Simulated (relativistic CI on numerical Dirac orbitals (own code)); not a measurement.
**Forbidden lines of No XXXIX**

Method of calculation: Dirac-Coulomb-Breit CI, separate exchange-only KLI orbitals for each configuration, model QED, unscaled Slater integrals (own radial code, finite nucleus).

Configurations in the expansion (outside the closed core [Kr] 4d10): 4f14.5s2.5p2, 4f14.5s.5p3, 4f14.5s2.5p.5d, 4f14.5p4, 4f14.5s2.5d2, 4f14.5s2.5p.5f, 4f14.5s.5p2.5d, 4f14.5s2.5p.5g, 4f14.5s.5p2.5f, 4f14.5s2.5f2, 4f14.5p2.5d2, 4f12.5s2.5p4, 4f14.5p3.5d, 4f13.5s2.5p3, 4f14.5s2.5d.5f, 4f14.5s.5p2.5g. Levels of other configurations are missing.

```tsv
λ vac (Å)	Lower	Upper	Type	A (s⁻¹)	log gf
24.766	4f14.5s2.5p2 3P_1 [2]	4f13.5s2.5p3 5F_1 [118]	E2	5.67e+07	-4.81
25.733	4f14.5s2.5p2 1D_2 [3]	4f13.5s2.5p3 1D_2 [107]	E2	1.36e+08	-4.17
25.800	4f14.5s2.5p2 3P_1 [2]	4f13.5s2.5p3 3F_3 [97]	E2	2.95e+08	-3.69
26.032	4f14.5s2.5p2 1D_2 [3]	4f13.5s2.5p3 3F_4 [96]	E2	3.44e+07	-4.50
82.135	4f14.5s2.5p2 3P_1 [2]	4f14.5s2.5p2 1S_0 [9]	M1	2.73e+07	-4.56
83.921	4f14.5s2.5p2 1D_2 [3]	4f14.5s2.5p2 1S_0 [9]	E2	1.01e+07	-4.97
85.589	4f13.5s2.5p3 3G_5 [34]	4f13.5s2.5p3 3H_6 [103]	E2	3.84e+06	-4.26
85.589	4f13.5s2.5p3 3G_5 [34]	4f13.5s2.5p3 3H_6 [103]	M1	4.10e+06	-4.23
86.203	4f14.5s2.5p2 3P_1 [2]	4f14.5s2.5p2 3P_2 [7]	E2	2.65e+06	-4.83
86.203	4f14.5s2.5p2 3P_1 [2]	4f14.5s2.5p2 3P_2 [7]	M1	1.22e+07	-4.17
86.278	4f13.5s2.5p3 3G_4 [45]	4f13.5s2.5p3 3H_5 [123]	E2	3.77e+06	-4.33
86.278	4f13.5s2.5p3 3G_4 [45]	4f13.5s2.5p3 3H_5 [123]	M1	3.85e+06	-4.33
87.779	4f13.5s2.5p3 3F_4 [37]	4f13.5s2.5p3 3H_6 [103]	E2	2.31e+06	-4.46
87.784	4f14.5s2.5p2 3P_0 [1]	4f14.5s2.5p2 1D_2 [3]	E2	3.21e+06	-4.73
88.076	4f13.5s2.5p3 3F_3 [47]	4f13.5s2.5p3 3H_5 [123]	E2	1.93e+06	-4.61
88.172	4f14.5s2.5p2 1D_2 [3]	4f14.5s2.5p2 3P_2 [7]	E2	5.80e+06	-4.47
88.172	4f14.5s2.5p2 1D_2 [3]	4f14.5s2.5p2 3P_2 [7]	M1	1.20e+07	-4.16
88.548	4f13.5s2.5p3 3G_5 [34]	4f13.5s2.5p3 5F_5 [94]	M1	1.65e+07	-3.67
89.827	4f14.5s2.5p2 3P_0 [1]	4f14.5s2.5p2 3P_1 [2]	M1	1.52e+07	-4.26
90.895	4f13.5s2.5p3 3F_4 [37]	4f13.5s2.5p3 5F_5 [94]	M1	7.02e+06	-4.02
92.085	4f14.5s2.5p.5d 3P°_2 [10]	4f14.5s2.5p.5d 3F°_4 [26]	E2	2.06e+06	-4.63
92.243	4f14.5s2.5p.5d 3F°_3 [11]	4f14.5s2.5p.5d 3F°_4 [26]	M1	1.18e+07	-3.87
```

Terms are leading LS components. Brackets give the number of a level in order of energy, since labels repeat. The list gives strong lines, with weight on those to low levels, among the lowest 200 of 634 levels, so that lines to higher ones, which can be the strongest, are missing. Levels whose partners in the same complex of configurations lie outside the list can be far off, and so can their lines. Rates are taken at the computed energies, electric ones in the length gauge.

At this charge energies of transitions that change n are usually good to better than 1 %, and those within a shell (Δn = 0) to a few per cent.

LS names give the leading component of a level, which can be under half, so a name can repeat, a term be missing and a line seem to break the LS rules.

The calculation behind this needed 2.3 s of wall time on one thread (processor not recorded).
